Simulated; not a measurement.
Ideal-gas functions of C₃H₄SSe (`CSC#C[SeH]`) at 400 K and 1 bar, from a frequency run at PBE0-D4/def2-TZVP.

Molar mass 151.09 g/mol, point group C1 (symmetry number 1), electronic degeneracy 1, moments of inertia 37.072, 726.264, 755.621 u Å². Harmonic wavenumbers (cm⁻¹, unscaled): 87, 115, 160, 210, 271, 361, 401, 452, 713, 850, 933, 964, 990, 1340, 1453, 1470, 2179, 2385, 3067, 3164, 3173.

Use S(trans) = R[1.5 ln M + 2.5 ln T − 1.1517]; rotational temperatures θ = 24.2544 K / I; S(rot) = R[ln(√π/σ · √(T³/θAθBθC)) + 1.5]; for each mode x = 1.438777 ν̃/T, S = R[x/(eˣ − 1) − ln(1 − e⁻ˣ)] and H = RT x/(eˣ − 1); 1 cm⁻¹ = 0.0119627 kJ/mol; R = 8.31446 J/(mol·K).

Q: By hand: the entropy, in J/(mol·K).

A: Translation 177.5. Rotation: θ = 0.6543, 0.0334, 0.0321 K, giving 122.1. Vibration, mode by mode: 18.01, 15.71, 13.02, 10.84, 8.85, 6.70, 5.95, 5.13, 2.44, 1.65, 1.30, 1.19, 1.11, 0.39, 0.28, 0.27, 0.03, 0.01, 0.00, 0.00, 0.00, in all 92.9. Electronic 0.0. Sum 392.5 J/(mol·K).

Q: By hand: H − E and G − E in kJ/mol, counted from the electronic energy.

A: Zero-point energy ½ × 24738 × 0.0119627 = 148.0; thermal vibration 19.3; translation, rotation and pV give 4 RT = 13.3. H − E = 180.6 kJ/mol, and G − E = 180.6 − 400 × 392.5/1000 = 23.6 kJ/mol.

Vibration gives 24 % of the entropy, 33.7 J/(mol·K) of it from the modes under 150 cm⁻¹: soft modes count most, and the harmonic formula is weakest for them. The sum counts one conformer and one mirror image; others add a mixing term.

Wall times of runs on this molecule (9 atoms): PBE0-D4/def2-TZVP relaxation, 37 s; PBE0-D4/def2-TZVP vibrational analysis, 2.4 min. They ran on 4 threads (processor not recorded). The program was a development build.
